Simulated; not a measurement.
C3H8BNO, SMILES `BNCOC=C` at its PBE0-D4/def2-TZVP geometry, where that method's forces vanish. Charge 0, multiplicity 1.

```xyz
14

B     0.7130    1.1814   -2.3357
N     0.2135    0.0556   -1.6948
C    -0.2669    0.0022   -0.3577
O     0.6508   -0.7388    0.4250
C     0.3194   -0.9250    1.7157
C    -0.7491   -0.4693    2.3635
H     0.7309    2.2193   -1.7401
H     1.0957    1.0801   -3.4634
H     0.1999   -0.8350   -2.1688
H    -1.2467   -0.4896   -0.3024
H    -0.3537    1.0218    0.0302
H     1.0715   -1.5296    2.2108
H    -0.8622   -0.7148    3.4101
H    -1.5160    0.1416    1.9076
```

Question: What forces (eV/Å) does PBE-D4/def2-TZVPP give on these atoms in the Gaussian-basis code of the program? (An estimate is asked.)

Answer: Computed: 
```
B1   0.100  0.202 -0.142
N2   0.027  0.096 -0.061
C3  -0.252  0.144 -0.049
O4   0.543 -0.242 -0.234
C5   0.210 -0.179  0.152
C6  -0.347  0.144  0.216
H7  -0.003  0.098  0.068
H8   0.036 -0.016 -0.112
H9  -0.011 -0.331 -0.176
H10 -0.238 -0.101  0.018
H11 -0.038  0.235  0.079
H12  0.181 -0.136  0.097
H13 -0.040 -0.040  0.221
H14 -0.168  0.126 -0.076
```

Wall times of runs on this molecule (14 atoms): PBE-D4/def2-TZVPP single point, 2.4 s; PBE0-D4/def2-TZVPP single point, 2.5 s; PBE0-D4/def2-TZVP relaxation, 20 s. They ran on 4 threads of Intel Xeon Platinum 8488C. The hosts were shared, and the program was a development build.
